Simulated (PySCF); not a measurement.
**Bond curve of RaB**

Set-up: Ra cc-pVTZ-X2C, B cc-pVTZ-DK; spin-free X2C with a Gaussian nucleus (PySCF 2.14). Energies in eV from Ra + B in their ground configurations at the same level. State: ⁴Σ⁻ (quartet), unpaired electrons σ ↑, π ↑↑.

| R (Å) | UHF-SCS-MP2 |
| --- | --- |
| 2.268 | 0.2329 |
| 2.373 | -0.1027 |
| 2.479 | -0.2934 |
| 2.558 | -0.3662 |
| 2.637 | -0.3930 |
| 2.716 | -0.3837 |
| 2.822 | -0.3290 |
| 2.953 | -0.2133 |
| 3.112 | -0.0326 |
| 3.323 | 0.2394 |

Question: Put a parabola through the three lowest points of the UHF-SCS-MP2 curve and estimate Re, k and ωe (reduced mass 10.5 u; 1 eV/Å² = 0.16022 mdyn/Å; ωe = 1302.8·√(k/μ) cm⁻¹).

Answer: Through R = 2.558, 2.637, 2.716 Å the second-order coefficient is 2.89 eV/Å², so Re ≈ 2.656 Å, k ≈ 0.927 mdyn/Å and ωe ≈ 387 cm⁻¹. A polynomial fit of higher order to the unrounded UHF-SCS-MP2 energies gives Re = 2.653 Å, k = 0.873 mdyn/Å, ωe = 376 cm⁻¹; anharmonicity and rounding make the difference.

The higher-order fit for each curve: UHF-SCS-MP2: Re = 2.653 Å, ωe = 376 cm⁻¹, De = 0.394 eV.

Correlated steps freeze 35 core orbitals. The bond is weak. Basis-set superposition, not corrected here, can be much of De in a small basis, most of all at correlated wavefunction levels. These are scalar-relativistic numbers at best; spin–orbit coupling would shift them, the dissociation energy most. The state is the lowest determinant that a PBE0 search found; another state may lie lower at other levels.
